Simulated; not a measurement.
Question: The mean radii <r> (bohr) of the occupied orbitals of an atom or ion are listed with their occupations. Calculated with a radial shooting solver on a logarithmic mesh with Libxc functionals: non-relativistic Kohn-Sham, TPSS, spin-polarised, spherical densities, point nucleus; meta-GGA in the generalised Kohn-Sham scheme.

orbital  occ.      <r>
1s down     1  0.01425
1s up       1  0.01425
2s up       1  0.05933
2s down     1  0.05933
2p up       3  0.04995
2p down     3  0.04995
3s up       1   0.1461
3s down     1   0.1461
3p up       3   0.1381
3p down     3   0.1381
3d up       5   0.1190
3d down     5   0.1190
4s up       1   0.3039
4s down     1   0.3038
4p up       3   0.3013
4p down     3   0.3012
4d up       5   0.2932
4d down     5   0.2931
4f up       7   0.2725
4f down     7   0.2724
5s up       1   0.6011
5s down     1   0.6008
5p up       3   0.6175
5p down     3   0.6172
5d up       5   0.6573
5d down     5   0.6573
5f up       7   0.7663
5f down     4   0.7686
6s up       1    1.220
6s down     1    1.225
6p up       3    1.299
6p down     3    1.305

Name the element and its charge. Open shells, if any, are filled with parallel spins first.

Answer: Z = 106, seaborgium, charge +9: Sg9+ in [Rn] 5f11. The 1s radius gives Z: for a bare nucleus <r> = 1.5/Z, 0.01415 bohr for Z = 106, and screening makes it slightly larger (0.01425 here). The occupations add up to 97, and the charge is Z minus that.

The run behind this took 0.27 s of wall time on one thread (processor not recorded).
